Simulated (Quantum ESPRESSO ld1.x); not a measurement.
All-electron atom: Pa40+ in [Kr] 4d10 4f5 (the NIST ground configuration). Method: scalar-relativistic Kohn-Sham, LDA (Slater exchange, VWN5 correlation), spin-polarised, spherical densities, point nucleus; open shells are filled with parallel spins first; computed with ld1.x of Quantum ESPRESSO 7.5.

X-ray form factor f0, the Fourier transform of the density (f0(0) = 51):

sin(theta)/lambda (1/angstrom)  f0 (electrons)
0.05                                    50.940
0.1                                     50.759
0.15                                    50.460
0.2                                     50.046
0.25                                    49.522
0.3                                     48.891
0.4                                     47.342
0.5                                     45.459
0.6                                     43.314
0.8                                     38.542
1                                       33.616
1.25                                    27.957
1.5                                     23.343
2                                       17.443

The calculation behind this needed 0.91 s of wall time on one thread (processor not recorded).
